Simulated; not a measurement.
C2H14NO3Si3Ta⁺, that is Ta(NEt)(OSiH3)3 with one electron fewer. Charge 1, multiplicity 2. Geometry r2SCAN-D4/def2-SVP, that of the neutral singlet; atoms count from 1.

| atom | x (Å) | y (Å) | z (Å) |
| --- | --- | --- | --- |
| Ta1 | -0.5510 | 0.3166 | 0.7157 |
| N2 | 0.8412 | -0.2159 | -0.2599 |
| C3 | 1.9096 | -0.6527 | -1.0982 |
| C4 | 1.4327 | -1.0289 | -2.4995 |
| H5 | 2.6761 | 0.1438 | -1.1708 |
| H6 | 2.4171 | -1.5215 | -0.6347 |
| H7 | 2.2753 | -1.3628 | -3.1259 |
| H8 | 0.6933 | -1.8442 | -2.4524 |
| H9 | 0.9560 | -0.1661 | -2.9908 |
| O10 | -2.1498 | -0.1491 | -0.2500 |
| Si11 | -2.9342 | -0.8347 | -1.5551 |
| H12 | -4.3770 | -0.4638 | -1.5011 |
| H13 | -2.8025 | -2.3206 | -1.5009 |
| H14 | -2.3421 | -0.3332 | -2.8305 |
| O15 | -0.4202 | 2.2249 | 0.9396 |
| Si16 | 0.2680 | 3.7241 | 0.6877 |
| H17 | 0.0099 | 4.5835 | 1.8794 |
| H18 | -0.3415 | 4.3555 | -0.5201 |
| H19 | 1.7415 | 3.5875 | 0.4857 |
| O20 | -0.4738 | -0.5959 | 2.4097 |
| Si21 | 0.1550 | -1.6301 | 3.5574 |
| H22 | -0.8839 | -2.6306 | 3.9368 |
| H23 | 0.5494 | -0.8456 | 4.7633 |
| H24 | 1.3511 | -2.3398 | 3.0145 |

In the def2 sets Ta takes a core potential; there is no spin–orbit coupling. Single mean-field runs in def2-TZVP are fitted with def2-universal-jkfit.

Estimate the Mulliken populations from the PBE0/def2-TZVP orbitals of the program.


```tsv
atom	charge (e)	spin (α − β)	d electrons
Ta1	1.60	0.03	2.51
N2	-0.33	0.73	–
C3	-0.13	-0.02	–
C4	-0.37	0.00	–
H5	0.20	0.06	–
H6	0.20	0.08	–
H7	0.17	0.00	–
H8	0.15	0.00	–
H9	0.15	0.00	–
O10	-0.53	0.00	–
Si11	0.27	0.00	–
H12	0.02	0.00	–
H13	0.01	0.00	–
H14	0.00	0.00	–
O15	-0.51	0.05	–
Si16	0.26	0.00	–
H17	0.03	0.00	–
H18	0.02	0.00	–
H19	0.00	0.01	–
O20	-0.51	0.04	–
Si21	0.27	0.00	–
H22	0.02	0.00	–
H23	0.02	0.00	–
H24	-0.01	0.01	–
```
Mulliken values depend strongly on the basis.

Where does the spin sit?

Summed by element: Ta 0.03, N 0.73, C -0.02, H 0.16, O 0.10, Si 0.00, of 1 unpaired in all. Largest on single atoms: N2 0.73, H6 0.08, H5 0.06.

And the Mayer bond orders between heavy atoms (over 0.3)?

Ta1–N2 1.51 (1.78 Å); Ta1–O10 1.12 (1.93 Å); Ta1–O15 1.14 (1.93 Å); Ta1–O20 1.14 (1.93 Å); N2–C3 0.99 (1.43 Å); C3–C4 1.01 (1.53 Å); O10–Si11 1.00 (1.67 Å); O15–Si16 0.99 (1.67 Å); O20–Si21 0.99 (1.67 Å).
